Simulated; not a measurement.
Results of a calculation; reference values are marked as such.
The bohrium ion Bh3+, configuration [Xe] 4f14 5d10 5f14 6s1 6p6 6d4 7s1 (not the ground configuration). Code: a radial shooting solver on a logarithmic mesh with Libxc functionals. Model: scalar-relativistic Kohn-Sham, r2SCAN, spin-polarised, spherical densities, finite nucleus; open shells are filled with parallel spins first (spin-orbit coupling, left out, can overturn this in heavy ions); meta-GGA in the generalised Kohn-Sham scheme; Fermi nuclear charge, rms radius 5.97 fm (estimated from 0.836 A^(1/3) + 0.57 fm).

Local quantities along the radius. ELF = 1/(1 + alpha^2) is the electron localisation function; alpha = (tau - tau_W)/tau_unif compares the Pauli kinetic energy density with that of the uniform gas (summed over spins); s = |grad rho|/(2 (3 pi^2)^(1/3) rho^(4/3)) is the reduced gradient; 4 pi r^2 rho is in e/bohr. tau is taken from the large components.

r (bohr)     ELF    alpha       s  4 pi r^2 rho
0.0005447  1.000  0.01267   1.276         26.09
0.0007442  1.000  0.01520   1.094         37.34
0.001009   1.000  0.01874  0.9545         51.93
0.001367   0.999  0.02406  0.8501         70.55
0.001867   0.999  0.03279  0.7756         93.62
0.002531   0.998  0.04741  0.7324         118.5
0.00343    0.994  0.07461  0.7168         142.2
0.004686   0.983   0.1325  0.7284         159.8
0.006351   0.936   0.2615  0.7603         164.5
0.008607   0.759   0.5632  0.7823         155.4
0.01176    0.438    1.134  0.6990         141.8
0.01594    0.341    1.390  0.4545         144.8
0.0216     0.540   0.9236  0.2890         177.0
0.0295     0.741   0.5906  0.3348         216.0
0.03999    0.676   0.6930  0.4549         211.7
0.05419    0.382    1.272  0.4211         177.8
0.07404    0.474    1.054  0.1986         191.8
0.1003     0.698   0.6583  0.2945         218.0
0.136      0.455    1.094  0.4249         167.2
0.1858     0.431    1.149  0.1680         151.3
0.2518     0.709   0.6401  0.3009         162.3
0.344      0.407    1.206  0.5355         89.55
0.4662     0.436    1.137  0.2085         64.37
0.6318     0.647   0.7387  0.3482         60.55
0.8631     0.450    1.105  0.5047         34.24
1.17       0.463    1.077  0.5477         18.32
1.585      0.508   0.9838  0.7414         8.905
2.166      0.479    1.043   1.084         3.329
2.935      0.371    1.302   2.007        0.8927
3.978      0.095    3.093   5.352        0.1082
5.435      0.003    19.29   22.11      0.003429

On this mesh the ELF has minima near r = 0.016, 0.064, 0.16, 0.40, 1.0 bohr, which separate the shells, and maxima near 0.034 (0.75), 0.10 (0.70), 0.25 (0.71), 0.63 (0.65), 1.6 (0.51).

Cost: the run behind this took 0.3 s (wall time) on one thread of Intel Xeon Platinum 8375C. The host was shared with other jobs, which can slow a run.
